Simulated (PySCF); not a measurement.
Two-photon absorption: SMILES C=CC(=C)C(=C)CC, C$_{8}$H$_{12}$

Geometry (Å), atoms numbered from 1 in this order:
```xyz
20

C     1.828   -0.345   -1.333
C     1.461   -1.157   -0.349
C     0.532   -0.821    0.723
C     0.160   -1.746    1.610
C     0.001    0.562    0.810
C     0.793    1.595    1.053
C    -1.480    0.710    0.593
C    -1.832    0.515   -0.882
H     1.458    0.664   -1.404
H     2.514   -0.662   -2.100
H     1.847   -2.169   -0.315
H    -0.518   -1.521    2.416
H     0.535   -2.754    1.567
H     0.407    2.598    1.130
H     1.854    1.477    1.199
H    -1.804    1.701    0.916
H    -2.009   -0.038    1.186
H    -2.907    0.588   -1.029
H    -1.346    1.275   -1.490
H    -1.499   -0.463   -1.225
```

Computed with TDDFT CAM-B3LYP/def2-SVPD excited states, vertical, gas phase in PySCF 2.14.0. Geometry: GFN2-xTB.

Problem. Give the one- and two-photon strengths of the lowest singlets.

Solution. δ for parallel linear polarisation; σ at the peak of a Lorentzian of half width 0.1 eV, single beam; Ω is circular over linear.
| state | E (eV) | f | photon λ (nm) | δ (au) | σ (GM) | Ω | main |
| --- | --- | --- | --- | --- | --- | --- | --- |
| S1 | 5.46 | 0.247 | 454 | 19.6 | 0.21 | 1.31 | HOMO→LUMO 0.86, HOMO−1→LUMO 0.12 |
| S2 | 5.99 | 0.040 | 414 | 49 | 0.64 | 1.28 | HOMO→LUMO+1 0.86, HOMO→LUMO+2 0.10 |
| S3 | 6.12 | 0.243 | 405 | 24.7 | 0.34 | 1.49 | HOMO−1→LUMO 0.86, HOMO→LUMO 0.11 |
| S4 | 6.58 | 0.002 | 377 | 54.2 | 0.86 | 1.48 | HOMO→LUMO+2 0.74, HOMO→LUMO+3 0.13 |
| S5 | 7.04 | 0.014 | 352 | 22.8 | 0.41 | 1.25 | HOMO→LUMO+3 0.39, HOMO→LUMO+4 0.18 |

Time and hardware: the PySCF run behind this (20 atoms in its input) took 1.7 min of wall time on one thread of Arm Neoverse V1. The host was shared with other jobs, which can slow a run.
